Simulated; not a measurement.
Reactions of F$_{2}$H$_{4}$OSi$_{2}$, SMILES `F[SiH2]O[SiH2]F`.

Isolated molecules relaxed with PBE0-D4/def2-TZVP; ΔE leaves out vibrations. CBS: MP2 limit from def2 TZ/QZ plus the TZ coupled-cluster correction, frozen cores. This one scheme is used for every species, atoms too. DFT in def2-TZVPP. B3LYP here is the variant with VWN-RPA as its local correlation; programs differ in this. Open shells (•) are unrestricted, without spin–orbit coupling. Spin–orbit coupling would lower the free atoms: a little for F. One conformer a species, not always the lowest.

```
                                                       reaction  ωB97X-V (kJ/mol)  B3LYP-D4 (kJ/mol)  CCSD(T)/CBS(def2) (kJ/mol)
                     `F[SiH2]O[SiH2]F` → F• + `F[SiH2]O[SiH2]`•               670                656                         683
                        `F[SiH2]O[SiH2]F` → `O[Si](F)(F)[SiH3]`                99                101                         105
              `F[SiH2]O[SiH2]F` + H₂O → `O[SiH2]O[SiH2]F` + H–F                44                 44                          43
              `F[SiH2]O[SiH2]F` + BH₃ → `B[SiH2]O[SiH2]F` + H–F               173                174                         172
  `F[SiH2]O[SiH2]F` + `BC(=C)O` → `BC(=C)O[SiH2]F` + `O[SiH2]F`                29                 30                          29
`F[SiH2]O[SiH2]F` + `B[SiH2]N` → `B[SiH2]N[SiH2]F` + `O[SiH2]F`                49                 54                          51
`F[SiH2]O[SiH2]F` + `B[SiH2]O` → `B[SiH2]O[SiH2]F` + `O[SiH2]F`                -5                 -5                          -5
              `F[SiH2]O[SiH2]F` + CH₄ → `C[SiH2]O[SiH2]F` + H–F               153                155                         150
             `F[SiH2]O[SiH2]F` + HCl → `F[SiH2]O[SiH2]Cl` + H–F                46                 47                          43
  `F[SiH2]O[SiH2]F` + `BC(=C)S` → `BC(=C)S[SiH2]F` + `O[SiH2]F`                66                 69                          68
```

Largest T1 diagnostic: 0.013, for `F[SiH2]O[SiH2]`•.

Wall-clock times of runs on species here (2 to 12 atoms): PBE0-D4/def2-TZVPP single point (20 runs), 0.15 to 15 s each on 2 to 4 threads; wB97X-V/def2-TZVPP single point (20 runs), 0.4 to 32 s each on 2 to 4 threads; PBE0-D4/def2-TZVP relaxation (20 runs), 0.65 s to 4 min each on 2 to 4 threads, plus one NVIDIA H100 GPU for one of the runs; CCSD(T)/def2-TZVPP single point (20 runs), 0.25 s to 6.1 min each on 2 to 4 threads, plus one NVIDIA H100 GPU for one of the runs. They ran on various AMD EPYC, Arm Neoverse and Intel Xeon processors (where recorded). Some hosts and some GPUs were shared, and the program was a development build.
